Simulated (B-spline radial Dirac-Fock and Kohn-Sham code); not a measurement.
## Subshell photoionisation cross sections of Pa⁴⁺ against photon energy

System: protactinium as Pa⁴⁺ in the configuration [Rn] 5f1.

These are calculated numbers from a B-spline atomic structure program; the model is the independent-particle Dirac-Slater model, thresholds from Dirac-Fock. Values are in kb per electron; a dash marks an energy below the computed threshold.

```
hν (eV)   2p3/2       5s     5d3/2     5d5/2        6s
    113       –        –         –         –      30.9
    204       –        –      56.9      43.2      17.4
    213       –        –      47.0      37.0      16.6
    284       –        –      21.9      23.9      11.5
    426       –     22.2      21.5      25.0      7.05
    492       –     19.7      21.5      24.4      5.90
    641       –     15.2      19.6      21.2      4.09
   1060       –     8.11      12.3      12.5      1.96
   1300       –     6.15      9.44      9.34      1.43
   2100       –     2.94      4.33      4.10     0.674
   2760       –     1.92      2.56      2.38     0.433
   7760       –    0.331     0.215     0.185    0.0725
   7900       –    0.321     0.205     0.176    0.0702
  10400       –    0.193    0.0940    0.0787    0.0421
  15200       –   0.0935    0.0298    0.0242    0.0204
  22300    2.76   0.0435   0.00868   0.00678   0.00946
  29500    1.23   0.0244   0.00338   0.00257   0.00529
  29900    1.18   0.0237   0.00323   0.00245   0.00514
  30800    1.09   0.0223   0.00291   0.00220   0.00483
  79200  0.0606  0.00274  9.96e-05  6.73e-05  0.000593
 108000  0.0228  0.00132  3.19e-05  2.08e-05  0.000286
 115000  0.0187  0.00113  2.54e-05  1.64e-05  0.000246
```

At 115000 eV the multipoles beyond E1 give 37.4 % of 2p3/2, 14.0 % of 5s, 55.6 % of 5d3/2, 58.3 % of 5d5/2, 14.0 % of 6s.

Run: 8.7 s of CPU time on 1 thread of Intel(R) Xeon(R) Platinum 8488C (shared host), peak memory 0.49 GiB.
